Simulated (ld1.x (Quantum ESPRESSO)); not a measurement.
PBE TM dataset for Bi, fully relativistic all-electron reference.

bismuth, norm-conserving Troullier–Martins (Kleinman–Bylander form), made with ld1.x (Quantum ESPRESSO) 7.5 (PBE, fully relativistic). Core [Xe] 4f14 5d10, reference 6s2 6p3. Waves: 6s (bound): rc 1.60 bohr; 6p (bound): rc 2.15 bohr. Local part: all-electron potential smoothed inside 1.40 bohr (lloc = -1). Core correction: a·sin(br)/r model core inside 1.40 bohr.

Open shells are filled in proportion to 2j + 1 (rel_dist='average').

All-electron outer shells of the reference configuration (PBE, scalar-relativistic, ld1.x):

```
shell  level (eV)  outermost node (bohr)  outermost maximum (bohr)
   5p      -95.86                   0.48                      0.86
   5d      -27.08                   0.51                      1.03
   6s      -14.48                   0.98                      1.88
   6p       -4.57                   1.14                      2.44
```

Results:

```
Cutoffs needed           : 35 Ry and 90 Ry (the cutoffs (Ry, on a coarse ladder) from which the occupation-weighted sum of valence levels, in a spherical-Bessel basis at the reference potential, stays within 10 and 1 mRy of its value at 400 Ry)
Ghost test               : ghost states, extra bound levels that the all-electron valence spectrum of the same l lacks: s at -158.9 eV, p3/2 at -64.8 eV, p1/2 at -50.9 eV, d at -33.3 eV; a true bound ghost makes a file unfit for plane-wave use (spherical-Bessel basis up to 400 Ry, 20 bohr box)
Largest excitation error : -255 meV (all-electron minus pseudo) for 6s2 6p0, out of 7 test configurations
```

Generation and tests took about 3 s on one core of a shared server CPU.
